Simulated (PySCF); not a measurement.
Species: C2H6ClGeNSi.
SMILES: `C#C[SiH2][Ge@H]([NH2])[Cl]`

Jobs on this species (12 atoms, 88 electrons) with PySCF (density fitting). Hardware of each: one thread of an Arm Neoverse V2 (shared host). The host was shared with other jobs, so the times are rough. Peak memory is the resident size of the whole Python process, interpreter and libraries included.

Problem. Rank these jobs by wall time, shortest first.
A. PBE0/aug-pcSseg-1, start guess sap; shieldings; 248 basis functions
B. PBE0/pcSseg-0; spin–spin couplings from 10 perturbed nuclei, spin–dipole term for 2 of them; 90 basis functions
C. PBE0/def2-SVPD; 6 singlets by full TDDFT, 2 Tamm–Dancoff triplets, polarisability; 197 basis functions

Solution. B (16 s), C (36 s), A (73 s).

All jobs:

| level and settings | work | basis functions | SCF cycles | wall time | peak memory |
| --- | --- | --- | --- | --- | --- |
| PBE0/pcSseg-0 | spin–spin couplings from 10 perturbed nuclei, spin–dipole term for 2 of them | 90 | 12 | 16 s | 0.71 GiB |
| PBE0/pcSseg-1 | shieldings, charges and field gradients | 170 | 12 | 25 s | 0.87 GiB |
| PBE0/aug-pcSseg-1, grid level 1, fitting basis def2-qzvpp-jkfit | shieldings | 248 | 11 | 30 s | 0.97 GiB |
| PBE0/def2-SVPD | 6 singlets by full TDDFT, 2 Tamm–Dancoff triplets, polarisability | 197 | 12 | 36 s | 0.84 GiB |
| PBE0/aug-pcSseg-1, start guess sap | shieldings | 248 | 28 | 73 s | 1.0 GiB |

Problem. What do all jobs in the table cost together?

Solution. About 3.0 min; the longest takes about 41 % of that, and about 4.6 times as long as the shortest.
